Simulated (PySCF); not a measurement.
The complex [Mo(NCH)3]3+ (charge +3) contains Mo(III), shell d3. The structure is a model geometry with rigid ligands and bond lengths from ionic radii, not a minimum; coordination trigonal planar, point group D3h, metal–donor distances 1.93 Å.

The d shell alone is too small an active space for [Mo(NCH)3]3+ (an active orbital has only 0.66 squared overlap with the free ion's shell): its levels, fitted parameters, g values and moments show what this model gives and aren't sound predictions.

Method (PySCF 2.14, density fitting): CASSCF(3,5) with orbitals averaged over all microstates of the shell, strongly contracted NEVPT2 on the averaged canonical orbitals; basis x2c-TZVPall on the metal, x2c-SVPall elsewhere; spin-free X2C; gas phase; spin-orbit coupling by state interaction with the mean-field operator over all roots.

CASSCF energies above the lowest CASSCF root:

```tsv
state	CASSCF / cm⁻¹
4A2'	0
2E''	8480
4E'	10296
2A2'	11558
4A1''	11769
4A2''	12256
2E'	12472
4E''	14208
2A1'	17074
2E''	18578
2E'	21697
2E'	22165
2A1''	22760
2A2''	22992
2E''	23441
2A2'	25475
2A1''	25831
2E'	26169
2A2''	27183
2A1'	28793
2E''	30022
4A2'	31554
```

Problem. How does dynamic correlation (SC-NEVPT2) move these states?

Solution. 
```
state  NEVPT2 / cm⁻¹  shift / cm⁻¹
 4A2'              0             0
 2E''           7604          -876
  4E'          11445         +1150
 2A2'          10635          -923
4A1''          12935         +1166
4A2''          13155          +899
  2E'          11158         -1314
 4E''          14904          +695
 2A1'          15954         -1121
 2E''          17364         -1214
  2E'          20999          -698
  2E'          21848          -317
2A1''          22227          -533
2A2''          22342          -649
 2E''          22611          -830
 2A2'          24238         -1237
2A1''          25078          -753
  2E'          25168         -1000
2A2''          26090         -1093
 2A1'          25924         -2870
 2E''          27277         -2744
 4A2'          31578           +24
```

The geometry is a model, and the complex may not exist in this form. NEVPT2 on the d shell alone tends to put d–d bands too high for such charged or covalently bound ions.

The PySCF run behind this (10 atoms in its input) took 17 s of wall time on one thread of Arm Neoverse V2, with a peak memory of 0.39 GiB. The host was shared with other jobs.
